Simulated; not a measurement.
Results of a calculation; reference values are marked as such.
Neutral fermium inside a hard spherical wall (all orbitals vanish at R), configuration held at [Rn] 5f12 7s2 and not refilled when levels cross. Level of theory: scalar-relativistic Kohn-Sham, PBEsol, spin-unpolarised, spherical densities, finite nucleus; Fermi nuclear charge, rms radius 5.89 fm (estimated from 0.836 A^(1/3) + 0.57 fm) (a radial shooting solver on a logarithmic mesh with Libxc functionals). Eigenvalues in eV, with the zero of energy where the potential of the charges vanishes at infinity; a dash marks a level that is unbound or too diffuse for the functional's potential to be trusted. A positive occupied level is held by the wall or, in an anion where self-interaction has pushed it up, behind a barrier. The pressure on the wall is -dE/dV.

| R (bohr) | E (hartree) | kinetic (hartree) | e(6s) | e(6p) | e(5f) | e(7s) | e(7p, empty) | e(6d, empty) | pressure (GPa) |
|---|---|---|---|---|---|---|---|---|---|
| free | -34684.7201 | 42371.520 | -59.884 | -24.994 | -5.033 | -4.066 | -0.803 | -0.523 | 0 |
| 20 | -34684.7201 | 42371.520 | -59.884 | -24.994 | -5.033 | -4.066 | -0.801 | -0.522 | < 0.0001 |
| 15 | -34684.7201 | 42371.521 | -59.883 | -24.992 | -5.031 | -4.065 | -0.776 | -0.514 | < 0.0001 |
| 12 | -34684.7199 | 42371.523 | -59.865 | -24.975 | -5.014 | -4.051 | -0.668 | -0.475 | 0.00330 |
| 6 | -34684.6369 | 42372.015 | -58.065 | -23.228 | -3.239 | -1.942 | 4.000 | 1.733 | 5.44 |
| 3.5 | -34683.2122 | 42378.444 | -49.209 | -14.927 | 6.099 | 17.952 | 36.173 | 14.495 | 421 |
| 2.5 | -34676.4805 | 42406.441 | -28.952 | 7.676 | 29.153 | 80.343 | 118.91 | 48.321 | 6070 |
| 1.5 | -34596.0203 | 42690.318 | 116.91 | 195.44 | 155.25 | 516.90 | 623.69 | 293.75 | 271000 |

Timing: 8 timed runs behind this took 0.2 to 0.27 s of wall time each (median 0.24 s), on one thread (processor not recorded).
